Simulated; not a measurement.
A set of 12 reactions (group exchange), with CCSD(T)/CBS values in kJ/mol:

```json
{"reaction": "`BO[C](=O)[GeH3]` + `B[SiH2]O` → `B[SiH](B)O` + `O=[C](O)[GeH3]`", "ΔE": "126.9"}
{"reaction": "`C[O][Ti]([O]C)([O]C)[O][Si](O)(O)O` + CH₄ → `C[Si](O)(O)O` + `C[O][Ti]([OH])([O]C)[O]C`", "ΔE": "151.9"}
{"reaction": "`BC(=C)C` + `Fc1ccccc1` → `Cc1ccc(F)cc1` + `BC=C`", "ΔE": "-0.2"}
{"reaction": "`NC[CH2][ZnH]` + `C/C=C(\\N)F` → `C/C=[C](/F)[ZnH]` + `NCCN`", "ΔE": "36.2"}
{"reaction": "`FCN[SiH3]` + `ClB1CC1` → `[SiH3]C1CB1Cl` + `NCF`", "ΔE": "22.2"}
{"reaction": "`N#[C][AlH][OH]` + `CCC` → `C[CH](C)[AlH][OH]` + `C#N`", "ΔE": "94.8"}
{"reaction": "`C=[CH][AlH][NH2]` + `C[SiH2]Cl` → `[NH2][AlH][CH2][SiH2]Cl` + `C=C`", "ΔE": "-14.4"}
{"reaction": "`C#CCCCC` + `C=CCC` → `C=CCCCCCC` + `C#C`", "ΔE": "23.7"}
{"reaction": "`[SiH3][GeH2][Cl]` + `ClC(Cl)I` → `Cl[SiH2][GeH2][Cl]` + `ClCI`", "ΔE": "-169.9"}
{"reaction": "`C#[C][Ga]([Cl])[Cl]` + `C#N` → `N#[C][Ga]([Cl])[Cl]` + `C#C`", "ΔE": "7.4"}
{"reaction": "`C[O][In]([CH3])[F]` + `N#CC[SeH]` → `[CH3][In]([F])[SeH]` + `COCC#N`", "ΔE": "-59.9"}
{"reaction": "`C#[C][InH2]` + `FCCCl` → `F[CH2][InH2]` + `C#CCCl`", "ΔE": "81.5"}
```

Computed with an electronic-structure code on PBE0-D4/def2-TZVP structures; ΔE is electronic, products minus reactants. CCSD(T)/CBS adds triple-zeta CCSD(T) − MP2 to the extrapolated MP2 energy (def2 sets, frozen cores). This one scheme is used for every species. Double bonds are as drawn, so ΔE can hold a change between cis and trans. DFT in def2-TZVPP. B3LYP here is the variant with VWN-RPA as its local correlation; programs differ in this. def2 core potentials past Kr. For Ga, Ge, I, In, Se, Ti outer-core shells are correlated without core-valence functions, which leaves a few kJ/mol of doubt a bond. Scalar relativity is left out up to krypton. One conformer a species, not always the lowest. Close contacts that the SMILES don't draw, and that count in the energies: Zn···N 2.48 Å in `NC[CH2][ZnH]`.

(1) Give the mean, mean absolute and largest difference (level minus CCSD(T)/CBS, kJ/mol) for: B3LYP-D4, ωB97X-V, ωB97M-V, B2PLYP, PBE, r2SCAN, PBE0, SCS-MP2/def2-TZVPP, CCSD/def2-TZVPP, HF/def2-QZVPP, MP2/def2-QZVPP, SCS-MP2/def2-QZVPP, HF/CBS(def2), CCSD/CBS(def2). (Estimate.)

The largest T1 diagnostic in the set is 0.022, for `C[O][Ti]([OH])([O]C)[O]C` (customary mark 0.02).

CCSD(T)/CBS is a level of theory with its own doubt, and the functionals carry their triple-zeta basis error, so these figures describe this set and don't rank the functionals.

Answers

(1) Computed: 
```
             level  mean  mean absolute  largest
          B3LYP-D4  -0.3            3.1    -13.9
           ωB97X-V  -0.7            2.8     -5.9
           ωB97M-V  -1.0            2.9     -7.1
            B2PLYP   1.4            3.7      9.8
               PBE  -3.2            9.5    -23.2
            r2SCAN  -0.5            5.3     11.7
              PBE0  -2.4            7.3    -16.4
SCS-MP2/def2-TZVPP   2.8            3.3      9.8
   CCSD/def2-TZVPP   0.8            2.6      4.7
     HF/def2-QZVPP   4.1           13.1     22.6
    MP2/def2-QZVPP   1.7            2.2      6.5
SCS-MP2/def2-QZVPP   2.4            2.9      9.0
      HF/CBS(def2)   4.1           13.2     22.7
    CCSD/CBS(def2)   0.0            1.5     -4.4
```

Wall-clock times of runs on species here (3 to 24 atoms): PBE0-D4/def2-TZVPP single point (46 runs), 0.25 to 14 s each on 2 to 11 threads, plus one NVIDIA H100 GPU for 5 of the runs; B97M-V/def2-TZVPP single point (42 runs), 0.85 to 20 s each on 2 to 5 threads, plus one NVIDIA H100 GPU for 4 of the runs; CCSD(T)/def2-QZVPP single point (6 runs), 3.6 to 27 s each on 2 threads, plus one NVIDIA H100 GPU for 3 of the runs; wB97M-V/def2-TZVPP single point (46 runs), 0.9 to 27 s each on 2 to 11 threads, plus one NVIDIA H100 GPU for 5 of the runs; PBE0-D4/def2-TZVP relaxation (46 runs), 0.85 s to 2.2 min each on 2 to 11 threads, plus one NVIDIA H100 GPU for 5 of the runs; PBE0-D4/def2-TZVP vibrational analysis (40 runs), 1.7 s to 5.5 min each on 2 to 4 threads, plus one NVIDIA H100 GPU for 2 of the runs. They ran on various AMD EPYC, Arm Neoverse and Intel Xeon processors (where recorded). Some hosts and some GPUs were shared, and the program was a development build.
